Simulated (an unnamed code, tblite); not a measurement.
Species of one formula, C12H12O4PRe (singlet), each relaxed with PBE-D4/def2-SVP in the unnamed code.

In the def2 sets Re takes a core potential; there is no spin–orbit coupling. The xTB rows come from tblite. Correlated methods freeze 21 core orbitals; core or outer-core shells of Re are correlated, in sets that lack core-valence functions. Single mean-field runs in def2-TZVP are fitted with def2-universal-jkfit.

Run but left out: HF/def2-SVP, MP2/def2-SVP (A: restricted singlet, unstable towards broken spin symmetry); BHLYP-D4/def2-TZVP (A: restricted singlet, unstable in another Hartree–Fock run and untested here).

A: The restricted singlet is unstable towards broken spin symmetry in Hartree–Fock (as tested in another run); at PBE-D4/def2-SVP, PBE-D4/def2-TZVP, r2SCAN-D4/def2-TZVP, PBE0-D4/def2-SVP and others this wasn't settled. B: The restricted singlet is unstable towards broken spin symmetry in Hartree–Fock (as tested in another run); at PBE-D4/def2-SVP, PBE-D4/def2-TZVP, r2SCAN-D4/def2-TZVP, PBE0-D4/def2-SVP and others this wasn't settled.

Other spin states weren't relaxed.

A: trans-ReH(PMe2Ph)(CO)4 (C12H12O4PRe)

B: cis-ReH(CO)4(PMe2Ph) (C₁₂H₁₂O₄PRe)

Problem. Estimate their order by electronic energy at PBE0-D4/def2-TZVP, counted from the lowest.

Solution. B (0.0) < A (15.1), in kJ/mol.

Problem. Do the other levels pick the same lowest one?

Solution. Not GFN2-xTB. Energies above each level's lowest (kJ/mol):

| level | A | B |
| --- | --- | --- |
| GFN1-xTB | 14.3 | 0.0 |
| GFN2-xTB | 0.0 | 13.1 |
| PBE-D4/def2-SVP | 15.8 | 0.0 |
| PBE-D4/def2-TZVP | 13.8 | 0.0 |
| r2SCAN-D4/def2-TZVP | 13.8 | 0.0 |
| PBE0-D4/def2-SVP | 17.6 | 0.0 |
| PBE0-D4/def2-TZVP | 15.1 | 0.0 |
| RPA@PBE/def2-SVP | 11.6 | 0.0 |
Point groups (tolerance 0.1 Å): A Cs, B not assigned. A and B have the same bonds, so they are conformers or stereoisomers.

Timing (inputs of 30 atoms, on AMD EPYC 7R13): PBE0-D4/def2-SVP single point in the unnamed code (2 runs), 8.5 to 15 s each on one NVIDIA H100 GPU, with 2 threads. Each time covers all that its run computed. The hosts and some GPUs were shared, and the unnamed code was a development build.
